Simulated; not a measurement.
Reactions of `CCCCN`.

Computed with an electronic-structure code on PBE0-D4/def2-TZVP structures; ΔE is electronic, products minus reactants. CBS: MP2 limit from def2 TZ/QZ plus the TZ coupled-cluster correction, frozen cores. This one scheme is used for every species, atoms too. Functionals use def2-TZVPP. Open shells (•) are unrestricted, without spin–orbit coupling. Spin–orbit coupling would lower the free atoms: a little for C. For Ge outer-core shells are correlated without core-valence functions, so the limit isn't a true one: a few kJ/mol of doubt a bond, and 10 to 20 or more in all where bonds break to atoms. Scalar relativity is left out up to krypton. Each species was taken in one conformer, which may not be the lowest.

```json
{"reaction": "`CCCCN` + `F[SiH3]` → `NCC[SiH2]F` + `CC`", "ωB97M-V (kJ/mol)": "-45", "CCSD(T)/CBS(def2) (kJ/mol)": "-42"}
{"reaction": "`CCCCN` + H₂ → `CCCN` + CH₄", "ωB97M-V (kJ/mol)": "-70", "CCSD(T)/CBS(def2) (kJ/mol)": "-68"}
{"reaction": "`CCCCN` → `CCC(C)N`", "ωB97M-V (kJ/mol)": "-12", "CCSD(T)/CBS(def2) (kJ/mol)": "-13"}
{"reaction": "`CCCCN` → `CC(C)CN`", "ωB97M-V (kJ/mol)": "-7", "CCSD(T)/CBS(def2) (kJ/mol)": "-8"}
{"reaction": "`CCCCN` → `[CH2]` (triplet) + `CCCN`", "ωB97M-V (kJ/mol)": "437", "CCSD(T)/CBS(def2) (kJ/mol)": "435"}
{"reaction": "`CCCCN` + CH₃SH → `CCCCSC` + NH₃", "ωB97M-V (kJ/mol)": "-36", "CCSD(T)/CBS(def2) (kJ/mol)": "-40"}
{"reaction": "`CCCCN` + `[F][GeH2][SH]` → `N[CH2][GeH]([F])[SH]` + `CCC`", "ωB97M-V (kJ/mol)": "-24", "CCSD(T)/CBS(def2) (kJ/mol)": "-26"}
{"reaction": "`CCCCN` → `CC(C)(C)N`", "ωB97M-V (kJ/mol)": "-25", "CCSD(T)/CBS(def2) (kJ/mol)": "-27"}
{"reaction": "`CCCCN` → 4 C• + 11 H• + N•", "ωB97M-V (kJ/mol)": "6157", "CCSD(T)/CBS(def2) (kJ/mol)": "6137"}
{"reaction": "`CCCCN` + NH₃ → `NCCN` + `CC`", "ωB97M-V (kJ/mol)": "31", "CCSD(T)/CBS(def2) (kJ/mol)": "35"}
```

Largest T1 diagnostic: 0.012, for `[F][GeH2][SH]`.

Wall-clock times of runs on species here (2 to 18 atoms): PBE0-D4/def2-TZVPP single point (18 runs), 0.05 to 6.5 s each on 2 to 4 threads, plus one NVIDIA H100 GPU for one of the runs; PBE0-D4/def2-TZVP vibrational analysis (14 runs), 0.15 s to 5.1 min each on 2 to 4 threads. They ran on various AMD EPYC, Arm Neoverse and Intel Xeon processors (where recorded). Some hosts and some GPUs were shared, and the program was a development build.
